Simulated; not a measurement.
## Worked example: the step energy

An elementary step of C₂H₈OSi, closed shell (C₂H₈OSi (C[SiH](C)O) → CH₄OSi ([CH3][SiH][O]) + CH₄; Si–C, O–H broken or loosened, C–H formed or tightened). “Start” and “end” are the PBE0-D4/def2-TZVP structures reached by relaxing down either side of its saddle point, with the molecules still in contact.

Computed with an electronic-structure code (basis: def2-TZVPP and def2-QZVPP); correlated methods freeze the cores.

Energies in eV:

| quantity | end | start |
| --- | --- | --- |
| Hartree–Fock, triple zeta (X = 3) | -12089.19349 | -12091.13939 |
| Hartree–Fock, quadruple zeta (X = 4) | -12089.66186 | -12091.60202 |
| MP2 correlation, X = 3 | -20.02926 | -19.79014 |
| MP2 correlation, X = 4 | -21.42402 | -21.20473 |
| CCSD(T) correlation, X = 3 | -21.93114 | -21.72102 |

Question: Work out the step energy at the basis limit: extrapolate Hartree–Fock as E(X) = E∞ + A exp(−7.88 √X) and the MP2 correlation as E(X) = E∞ + B X^−2.97 (the exponents that Neese and Valeev fitted for def2-TZVPP and QZVPP), then add CCSD(T) − MP2 in triple zeta.

Answer: Each step is linear, so take the differences first (end − start): Hartree–Fock 1.94590 (X = 3) and 1.94016 (X = 4); MP2 correlation -0.23912 and -0.21929; CCSD(T) correlation -0.21012.
Two points give E∞ = E(4) + w [E(4) − E(3)], with w = 1/(exp(7.88 (2 − √3)) − 1) = 0.1377 for Hartree–Fock and w = 1/((4/3)^2.97 − 1) = 0.7407 for the correlation.
Hartree–Fock: 1.94016 + 0.1377 × (-0.00574) = 1.9394 eV.
MP2 correlation: -0.21929 + 0.7407 × 0.01983 = -0.2046 eV.
CCSD(T) − MP2: -0.21012 − (-0.23912) = 0.0290 eV.
Sum: 1.9394 + (-0.2046) + 0.0290 = 1.7638 eV, or 40.67 kcal/mol. Plain CCSD(T) in triple zeta gives 1.7358 eV, so the larger basis shifts the result by 0.0280 eV.

No T1 diagnostic of these runs exceeds 0.017.

Labels in which every atom is bracketed show which atoms are joined, not bond orders.

For scale, one of the runs: CCSD(T)/def2-TZVPP, 247 basis functions, launched by `dft run in.yaml --threads 4 --pin off --events-out ev --progress --plain --max-ram 9574MiB`. Hardware: 4 CPU threads of an Arm Neoverse V1, shared host. Wall time 110 s; peak host memory 5.1 GiB.
